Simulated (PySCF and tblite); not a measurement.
C11H15N, numbered as in [CH3:1][N:2]1[CH2:3][CH2:4][CH2:5][CH2:6][c:7]2[cH:8][cH:9][cH:10][cH:11][c:12]21.

Conformers came from 60 starts (ETKDG and KDG, MMFF94s, GFN2-xTB); geometries are GFN2-xTB. Energies: PBE0-D3(BJ)/6-31G*, with GFN2-xTB thermal terms (modes under about 100 cm⁻¹ blended into free rotors). Symmetry numbers and mirror images are counted. Conformers within 3 kcal/mol (GFN2-xTB free energy) were kept, 10 at most. GIAO shieldings: PBE0/6-31G*. Shifts are against TMS (¹H), TMS (¹³C), NH3 (¹⁵N) at the same level. (PySCF 2.14, tblite 0.8.)

What shifts does this protocol give at 298.15 K under fast conformational exchange?

¹H: 7.25 (H10, 1H), 7.23 (H8, 1H), 6.96 (H9, 1H), 6.90 (H11, 1H), 3.02 (H3, 2H), 2.95 (H1, 3H), 2.94 (H6, 2H), 1.78 (H4, 2H), 1.64 (H5, 2H) ppm. ¹³C: 144.3 (C12), 129.4 (C7), 124.1 (C8), 121.0 (C10), 115.6 (C9), 111.6 (C11), 54.9 (C3), 42.2 (C1), 36.5 (C6), 30.8 (C4), 27.7 (C5) ppm. ¹⁵N: 46.3 (N2) ppm.

How do the conformers differ?

The 7-ring runs over atoms 2–3–4–5–6–7–12. Of a mirror pair one member is shown.
```tsv
conformer	shape	weight %
1	7-ring puckered (ring torsions 69, -63, 78, -68, 5, 65, -89°)	76.6
2	7-ring puckered (ring torsions 72, -47, -42, 75, 1, -58, 8°)	23.4
```

```csv
signal,1,2,average
H1,2.98,2.84,2.95
H3,2.95,3.26,3.02
H4,1.80,1.71,1.78
H5,1.62,1.70,1.64
H6,2.94,2.95,2.94
H8,7.25,7.16,7.23
H9,6.97,6.91,6.96
H10,7.25,7.26,7.25
H11,6.96,6.71,6.90
C1,42.7,40.9,42.2
C3,55.8,52.3,54.9
C4,32.5,25.2,30.8
C5,28.1,26.2,27.7
C6,37.8,32.3,36.5
C7,130.6,125.6,129.4
C8,124.5,122.8,124.1
C9,115.9,114.5,115.6
C10,120.8,121.5,121.0
C11,111.7,111.2,111.6
C12,145.4,140.7,144.3
N2,46.5,45.4,46.3
```

Which signal moves most, for its nucleus, between 180 and 400 K through the change of populations alone?

C4: 31.7 ppm at 180 K, 31.2 ppm at 230 K, 30.8 ppm at 298.15 K, 30.7 ppm at 330 K, 30.4 ppm at 400 K.

Unscaled ¹⁵N shifts at such levels can be off by tens of ppm; differences between conformers or isomers are more reliable. Shifts are unscaled: against experiment ¹³C can be off by 15 ppm or more and ¹H by 0.8 ppm.


¹⁵N shifts are against a computed isolated NH3 molecule, about 20 ppm from the liquid.

Cost: the run behind this (27 atoms in its input) took 2.1 min (wall time) on one thread of Arm Neoverse V1. The host was shared with other jobs.
